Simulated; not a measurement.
Correlation energies from several functionals, in hartree. Species: Np78+ [Ne] 3s2 3p3; Ca [Ar] 4s2; Cs+ [Xe]; Lr102+ 1s1; Re2+ [Xe] 4f14 5d5. Calculated with a radial shooting solver on a logarithmic mesh with Libxc functionals: non-relativistic Kohn-Sham, exchange-only B88, spin-polarised, spherical densities, point nucleus. Every spin shell is full or empty, so the densities are truly spherical. Functionals are evaluated on that one density, not self-consistently.

[
 {"functional": "PW92", "Np78+": "-2.0442", "Ca": "-1.5751", "Cs+": "-5.2389", "Lr102+": "-0.084025", "Re2+": "-7.5858"},
 {"functional": "Wigner", "Np78+": "-0.76178", "Ca": "-1.0183", "Cs+": "-2.8919", "Lr102+": "0", "Re2+": "-3.8527"},
 {"functional": "Chachiyo", "Np78+": "-2.0218", "Ca": "-1.5477", "Cs+": "-5.1717", "Lr102+": "-0.083953", "Re2+": "-7.4979"},
 {"functional": "PBEsol", "Np78+": "-0.80309", "Ca": "-0.89853", "Cs+": "-3.3293", "Lr102+": "-0.0085635", "Re2+": "-4.9664"},
 {"functional": "P86", "Np78+": "-1.2855", "Ca": "-0.88778", "Cs+": "-3.3421", "Lr102+": "-0.080816", "Re2+": "-4.9763"},
 {"functional": "PW91", "Np78+": "-0.84474", "Ca": "-0.84505", "Cs+": "-3.1817", "Lr102+": "-0.013267", "Re2+": "-4.7612"},
 {"functional": "AM05", "Np78+": "-1.8629", "Ca": "-1.4311", "Cs+": "-4.8874", "Lr102+": "-0.073171", "Re2+": "-7.1442"},
 {"functional": "OP (B88)", "Np78+": "-0.74833", "Ca": "-0.79540", "Cs+": "-2.6939", "Lr102+": "0", "Re2+": "-3.8523"},
 {"functional": "TPSS", "Np78+": "-0.67384", "Ca": "-0.77763", "Cs+": "-2.9487", "Lr102+": "0", "Re2+": "-4.4265"},
 {"functional": "revTPSS", "Np78+": "-0.68069", "Ca": "-0.79760", "Cs+": "-2.9833", "Lr102+": "0", "Re2+": "-4.4628"},
 {"functional": "SCAN", "Np78+": "-0.69763", "Ca": "-0.77211", "Cs+": "-2.9363", "Lr102+": "0", "Re2+": "-4.4737"},
 {"functional": "Tao-Mo", "Np78+": "-0.62507", "Ca": "-0.71539", "Cs+": "-2.8491", "Lr102+": "0", "Re2+": "-4.3283"}
]

Timing: 5 timed runs behind this took 0.08 to 0.47 s of wall time each (median 0.19 s), on one thread (processor not recorded).
